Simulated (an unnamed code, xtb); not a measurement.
## Isomers of CH7Al2N in order of energy

5 gas-phase structures of CH7Al2N, found in a search over its isomers (lower ones may exist). Each was relaxed with GFN2-xTB; where two conformers were screened, the lower at r2SCAN-D4/def2-SVP//GFN2-xTB is listed:

A. `C[N]([AlH2])[AlH2]`, a singlet
B. a singlet given by its coordinates
C. `[AlH2][N@@H+]1[CH2][AlH2-]1`, a singlet
D. `[CH3][AlH][NH][AlH2]`, a singlet
E. a singlet given by its coordinates

B (Å):

```csv
atom,x (Å),y (Å),z (Å)
C,0.2164,0.6979,-1.2736
Al,-1.3414,-0.5054,-0.6674
Al,0.2479,1.1521,0.6456
N,-0.4928,-0.4810,1.2700
H,0.5776,2.1464,1.7794
H,0.1348,-1.2747,1.3985
H,1.1558,0.1419,-1.4540
H,-1.1532,-0.5352,2.0438
H,-1.5002,-2.0204,-0.9777
H,-2.6121,0.3567,-0.2908
H,0.1772,1.4746,-2.0445
```

Close contacts (Å): C1–Al2 2.06, C1–Al3 1.97, Al2–Al3 2.65, Al2–N4 2.12, Al3–N4 1.90, C1–H7 1.11, C1–H11 1.10, Al2–H9 1.55, Al2–H10 1.58, Al3–H5 1.54, N4–H6 1.02, N4–H8 1.02.

E (Å):

```xyz
11

C    -1.3371    1.1475   -1.2070
Al   -0.2499    2.5093    1.1251
Al   -0.9160   -0.0647    1.4734
N    -1.1825    1.1977    0.0417
H    -1.6427    0.2320   -1.7155
H    -1.1853    2.0269   -1.8366
H     0.5450    3.5009    0.2329
H    -1.0962    2.9524    2.3429
H    -1.8112    0.3287    2.6747
H     0.6197    0.9616    1.6106
H    -0.7090   -1.5273    1.0031
```

Close contacts (Å): C1–N4 1.26, Al2–Al3 2.68, Al2–N4 1.94, Al3–N4 1.93, C1–H5 1.09, C1–H6 1.09, Al2–H7 1.55, Al2–H8 1.55, Al2–H10 1.84, Al3–H9 1.55, Al3–H10 1.85, Al3–H11 1.55.

Task: Which do you expect lowest at r2SCAN-D4/def2-SVP//GFN2-xTB, and how would the others follow?

Result: Calculated order at r2SCAN-D4/def2-SVP//GFN2-xTB: D (0.0), B (3.3), A (22.3), E (25.5), C (40.3) kcal/mol.

Energies above the lowest of each column, in kcal/mol; the last columns are at r2SCAN-D4/def2-SVP geometries and were run for some of them only (a dash: not run or not comparable):

```csv
structure,GFN2-xTB,HF/STO-3G,r2SCAN-D4/def2-SVP//GFN2-xTB,r2SCAN-D4/def2-SVP,CCSD(T)/def2-SVP + ΔMP2/def2-TZVPP
D,0.0,0.0,0.0,0.0,0.0
B,20.9,7.4,3.3,8.6,12.0
A,2.4,18.8,22.3,–,–
E,3.6,33.7,25.5,–,–
C,22.4,35.3,40.3,–,–
```

Every level run on D puts it lowest or level with the lowest. Some further structures that were screened fall inside this span and aren't listed. Flexible structures stand in one conformer each, not always the lowest. Frequencies (r2SCAN-D4/def2-SVP) were run for B, D alone. ΔMP2 is the change of the MP2 energy from the smaller to the larger basis.

Over these structures GFN2-xTB departs from r2SCAN-D4/def2-SVP//GFN2-xTB by 13.8 kcal/mol on average once a common shift is removed. The r2SCAN-D4/def2-SVP//GFN2-xTB energy: about 1.7 s on a shared host (unnamed code).

Hardware for the timed runs behind this: 2 threads of Arm Neoverse V2. The machines were shared with other jobs. The unnamed code was a development build.
